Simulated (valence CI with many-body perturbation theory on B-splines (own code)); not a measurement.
Valence orbitals of Lr89+

Calculated by valence CI with perturbative core correlation (CI+MBPT): four valence electrons over a frozen Dirac-Fock core [Ne], a basis of 11 s, 11 p, 10 d, 8 f, 5 g, 2 h functions for each j, with the one-electron correlation potential Σ1 (screened to all orders), the two-electron term Σ2, the three-electron term Σ3, Breit, model QED; selected single and double excitations, second order for the rest, scaled by the run's own slope (own B-spline code, finite nucleus).

The last digits are not significant, and no measured levels were compared; by estimate large intervals hold to a few tenths of a per cent, small ones and those within an open d or f shell to about a per cent. Among the levels kept, up to 660 cm⁻¹ of a level comes from second order outside the variational space, and about a tenth of that is noise between levels of different J, which matters for small intervals.

These are the spectroscopic orbitals of the CI (the correlating ones are not listed), shaped by the core and the other valence electrons. h is the expectation value of the core's Dirac-Fock operator, without the valence repulsion; Σ1 is computed up to l = 3 at one energy for each symmetry, that of its lowest orbital but kept below the first core excitation, so for empty shells it is not the orbital's own correlation shift; Breit and QED include the response of the core.

```csv
Orbital,h (hartree),Σ1 (cm⁻¹),Breit (cm⁻¹),QED (cm⁻¹),⟨r⟩ (bohr)
3s1/2,-598.57,-9402,173095,153009,0.1161
4s1/2,-320.65,-3146,65208,60443,0.2190
5s1/2,-198.84,-1440,30533,29342,0.3558
6s1/2,-135.1,-784,16902,16399,0.5257
7s1/2,-97.677,-474,10321,10069,0.7289
8s1/2,-73.874,-309,6760,6618,0.9654
3p1/2,-588.39,-12838,292165,32974,0.1075
4p1/2,-316.51,-4280,110383,12868,0.2116
5p1/2,-196.8,-1975,51256,6278,0.3493
6p1/2,-133.94,-1079,28444,3518,0.5202
7p1/2,-96.964,-654,17397,2165,0.7244
8p1/2,-73.404,-427,11409,1425,0.9618
3p3/2,-516.54,-8386,120625,33797,0.1247
4p3/2,-287.2,-3074,48072,13848,0.2349
5p3/2,-182.15,-1479,28404,6952,0.3786
6p3/2,-125.62,-827,16123,3970,0.5557
7p3/2,-91.795,-510,10016,2475,0.7661
8p3/2,-69.978,-337,6647,1646,1.009
3d3/2,-505.92,-11448,114234,-1113,0.1053
4d3/2,-283.15,-3391,43107,141,0.2169
5d3/2,-180.17,-1537,20810,190,0.3618
6d3/2,-124.5,-839,11658,144,0.5400
7d3/2,-91.102,-510,7190,102,0.7515
3d5/2,-491.56,-8479,53688,5389,0.1102
4d5/2,-276.95,-2475,19495,2732,0.2230
5d5/2,-176.98,-1125,9828,1488,0.3692
6d5/2,-122.66,-616,5505,885,0.5488
7d5/2,-89.943,-377,3399,565,0.7617
4f5/2,-274.99,-2562,4231,-838,0.1926
5f5/2,-176,-1261,2928,-420,0.3396
6f5/2,-122.1,-714,1765,-238,0.5199
7f5/2,-89.593,-444,1176,-148,0.7335
4f7/2,-272.28,-2259,1538,600,0.1956
5f7/2,-174.6,-1099,1046,318,0.3431
6f7/2,-121.29,-620,597,188,0.5240
7f7/2,-89.082,-384,397,120,0.7382
5g7/2,-174.43,,98.2,-239,0.3004
6g7/2,-121.18,,97.4,-140,0.4815
7g7/2,-89.015,,73.8,-88.4,0.6960
5g9/2,-173.62,,28.8,185,0.3026
6g9/2,-120.71,,28.3,107,0.4840
7g9/2,-88.719,,20.3,67.6,0.6988
6h9/2,-120.7,,,,0.4290
6h11/2,-120.39,,,,0.4309
```

Among the shells of the start configuration 3s2 3p2, Σ1 is largest in size for 3p1/2, where it is 0.0099 % of h.

Lowest root of each symmetry, sizes in configuration state functions:

```csv
J,Parity,Roots,Reference,Variational,Second order,Change by selected CI (cm⁻¹),Change by second order (cm⁻¹)
0,even,14,63,23731,50358,-22239,0
1,even,21,129,32000,120121,-18518,-65
2,even,30,167,32000,181543,-19088,-247
3,even,18,124,31991,190050,-21268,-229
4,even,13,79,31997,200842,-19039,-316
5,even,3,28,31994,69939,-17842,-40
6,even,1,8,21114,75180,-25064,-22
0,odd,10,50,24297,27599,-16461,-1
1,odd,25,133,32000,103927,-20565,-121
2,odd,26,161,31995,126246,-18277,-197
3,odd,20,134,31994,181549,-20646,-297
4,odd,13,82,31999,152729,-16364,-268
5,odd,5,36,31998,108536,-25235,-109
6,odd,2,11,22665,68324,-20248,-21
```

Cost: a run of the calculation behind this took 1.9 min of wall time on one thread of Arm Neoverse V2. The host was shared with other jobs, which can slow a run.
